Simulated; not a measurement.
Reactions of H7SbSi2, SMILES `[SiH3][SbH][SiH3]`.

Gas-phase electronic energies from the program, PBE0-D4/def2-TZVP geometries. CCSD(T)/CBS adds triple-zeta CCSD(T) − MP2 to the extrapolated MP2 energy (def2 sets, frozen cores). This one scheme is used for every species. Double bonds are as drawn, so ΔE can hold a change between cis and trans. DFT in def2-TZVPP. Elements past krypton have def2 core potentials. For Ge, In, Sb, Te outer-core shells are correlated without core-valence functions, which leaves a few kJ/mol of doubt a bond. Scalar relativity is left out up to krypton. One conformer a species, not always the lowest. Close contacts that the SMILES don't draw, and that count in the energies: Cl···B 2.08 Å in `BC(C)(F)Cl`.

```
                                                                               reaction  PBE-D4 (kJ/mol)  ωB97X-V (kJ/mol)  ωB97M-V (kJ/mol)  PBE0-D4 (kJ/mol)  CCSD(T)/CBS(def2) (kJ/mol)
             `[SiH3][SbH][SiH3]` + `CO/C(F)=C/F` → `[F][Sb]([SiH3])[SiH3]` + `CO/C=C/F`              -82               -81               -80               -74                         -89
    `[SiH3][SbH][SiH3]` + `[OH][In]([F])[F]` → `[F][In]([F])[O][SiH3]` + `[SiH3][SbH2]`              -31               -57               -56               -39                         -54
                     `[SiH3][SbH][SiH3]` + `OC[TeH]` → `[SiH3]OC[TeH]` + `[SiH3][SbH2]`              -26               -46               -46               -30                         -42
                 `[SiH3][SbH][SiH3]` + `NC(N)(F)F` → `NC(F)(F)N[SiH3]` + `[SiH3][SbH2]`                9                -7                -8                 6                          -1
              `[SiH3][SbH][SiH3]` + `BC(C)(F)Cl` → `BC(C)(F)[SiH3]` + `[SiH3][SbH][Cl]`              -23               -38               -37               -25                         -36
               `[SiH3][SbH][SiH3]` + `BN[SiH2]F` → `BN([SiH3])[SiH2]F` + `[SiH3][SbH2]`               17                 1                 0                13                           4
`[SiH3][SbH][SiH3]` + `[CH3][Al]([F])[SH]` → `[CH3][Al]([F])[S][SiH3]` + `[SiH3][SbH2]`              -14               -22               -22               -16                         -18
         `[SiH3][SbH][SiH3]` + `CC(=N)[SiH3]` → `C/C([SiH3])=N\[SiH3]` + `[SiH3][SbH2]`               23                14                13                22                          19
                         `[SiH3][SbH][SiH3]` + `N=CO` → `O/C=N/[SiH3]` + `[SiH3][SbH2]`                4                -9               -10                 2                          -3
            `[SiH3][SbH][SiH3]` + `[OH][Ge][OH]` → `[OH][Ge][O][SiH3]` + `[SiH3][SbH2]`              -46               -68               -67               -52                         -63
```

Largest T1 diagnostic: 0.018, for `[OH][In]([F])[F]`.

Wall-clock times of runs on species here (5 to 14 atoms): PBE-D4/def2-TZVPP single point (24 runs), 0.85 to 7.5 s each on 2 to 4 threads; PBE0-D4/def2-TZVPP single point (24 runs), 0.85 to 9.6 s each on 2 to 4 threads; B97M-V/def2-TZVPP single point (17 runs), 2.5 to 15 s each on 2 to 4 threads; wB97M-V/def2-TZVPP single point (24 runs), 3.3 to 24 s each on 2 to 4 threads; PBE0-D4/def2-TZVP vibrational analysis (17 runs), 23 s to 6 min each on 2 to 4 threads; CCSD(T)/def2-TZVPP single point (24 runs), 8 s to 7.9 min each on 2 to 4 threads, plus one NVIDIA H100 GPU for one of the runs. They ran on various AMD EPYC, Arm Neoverse and Intel Xeon processors (where recorded). Some hosts and some GPUs were shared, so the times are rough. The program was a development build.
